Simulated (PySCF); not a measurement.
Saddle point of CH4BFO, closed shell (CH₄BFO ([CH3][B]([OH])[F]) → BOF + CH₄; bonds formed: C2–H4; bonds broken: B1–C2, O3–H4), PBE0-D4/def2-TZVP structure:

B1  (-0.938, -0.098, -0.472)
C2  (0.622, 0.141, 0.435)
O3  (-0.766, -0.790, -1.527)
H4  (0.337, -0.492, -0.678)
F5  (-1.903, 0.514, 0.190)
H6  (1.629, -0.225, 0.194)
H7  (0.670, 1.229, 0.457)
H8  (0.348, -0.278, 1.401)
(Å)

Energies are electronic, without zero-point energy. Barriers and step energies count from the start structure reached by relaxing down the imaginary mode; all methods use the PBE0-D4 structures, on which another method's saddle can fall below an end. Program: PySCF 2.14 with density fitting (its default auxiliary sets; JK sets also for MP2 and CCSD(T)). Basis: def2-TZVPP, with def2-QZVPP for the basis limit. Cores are frozen in the correlated methods. B3LYP uses VWN-RPA correlation. Extrapolation: Hartree–Fock as exp(−7.88 √X), correlation as X^−2.97.

```tsv
method	barrier (eV)	step energy (eV)
SPW92	?	1.506
PBE-D4	2.536	1.115
r2SCAN-D4	2.720	1.207
PBE0-D4	?	1.291
B3LYP-D4	?	1.063
BHLYP-D4	3.180	1.248
wB97M-V	2.902	1.199
HF	3.639	1.190
MP2	2.837	1.079
CCSD	3.093	1.176
CCSD(T)	2.956	1.141
```

Task: Fill in the withheld barriers. (An estimate is asked for; the value comes from the calculation.)

Result: Computed: SPW92 2.447; B3LYP-D4 2.867; PBE0-D4 2.808 eV. Each is the energy of the saddle less that of the start structure, by the same method.

For comparison, the barrier by CCSD(T) at an estimated basis limit (MP2 extrapolated from triple and quadruple zeta, plus CCSD(T) − MP2 in triple zeta) is 2.941 eV.

T1 diagnostic: at most 0.016.

Labels in which every atom is bracketed show which atoms are joined, not bond orders.

For scale, one of the runs: CCSD(T)/def2-TZVPP, 180 basis functions, launched by `OMP_NUM_THREADS=4 python run.py`. Time: 4.1 min of wall clock on 4 CPU threads of an Arm Neoverse V2; the host was shared. Peak host memory: 2 GiB.
